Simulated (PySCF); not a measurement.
Species: Cu(tzH)Me, `[CH3][Cu]<-[n]1cc[nH]n1`. The columns A, B, C and D hold Mulliken, IAO, Hirshfeld and ESP-fitted charges (e) of one PBE0/pcSseg-1 (pcSseg-2 on Cu) density (PySCF), in a shuffled order. Coordinates in Å (PBE0-D3(BJ)/def2-SVP); the density's dipole moment is (-0.20, -0.74, 9.77) D.

```csv
atom,x,y,z,A,B,C,D
Cu1,0.040,0.130,-1.415,+0.059,+0.420,+0.291,+0.141
N2,0.075,0.157,0.520,+0.248,-0.208,-0.522,-0.070
C3,-0.358,-0.835,1.343,-0.234,-0.096,+0.169,-0.016
C4,-0.149,-0.415,2.634,-0.133,-0.112,+0.087,-0.004
N5,0.400,0.811,2.481,+0.084,-0.095,-0.199,+0.008
N6,0.533,1.151,1.215,-0.344,-0.083,+0.030,-0.048
H7,-0.779,-1.760,0.958,+0.205,+0.191,+0.127,+0.080
H8,-0.340,-0.868,3.602,+0.189,+0.191,+0.140,+0.086
H9,0.703,1.462,3.198,+0.286,+0.320,+0.217,+0.181
C10,-0.016,0.041,-3.320,-0.709,-0.871,-0.604,-0.332
H11,-1.049,-0.031,-3.705,+0.110,+0.114,+0.087,-0.009
H12,0.534,-0.834,-3.710,+0.110,+0.113,+0.086,-0.009
H13,0.438,0.938,-3.780,+0.128,+0.115,+0.090,-0.008
```

Problem. Which column most likely holds the ESP-fitted charges?

Solution. A. Σ q r misses the density's dipole by 0.08 D (A), 0.36 D (B), 1.20 D (D), 2.21 D (C). Charges fitted to the outside potential are the only set here that is tied to the molecule's multipoles.

Problem. And the Hirshfeld charges?

Solution. D. The mean sizes are 0.076 e (D), 0.204 e (C), 0.218 e (A), 0.225 e (B), and Hirshfeld charges are commonly the smallest of these schemes.

As computed, A = ESP-fitted, B = IAO, C = Mulliken, D = Hirshfeld. Hydrogens on carbon: ESP-fitted +0.11 to +0.20, IAO +0.11 to +0.19, Mulliken +0.09 to +0.14, Hirshfeld -0.01 to +0.09 e.

The IAO scheme counts the electrons in orthogonalised intrinsic atomic orbitals, a minimal basis polarised so that it spans the occupied orbitals exactly. The Hirshfeld scheme weights the molecular density at each point by an atom's share of the summed free-atom densities.

Geometry: PBE0-D3(BJ)/def2-SVP; no solvent, vibrations or thermal averaging.

Run time: the PBE0/pcSseg-1 Cu:pcSseg-2 NMR shielding run behind this (13 atoms in its input) took 44 s on one thread of Intel Xeon Platinum 8488C, with a peak memory of 1.1 GiB. The host was shared with other jobs, which can slow a run.
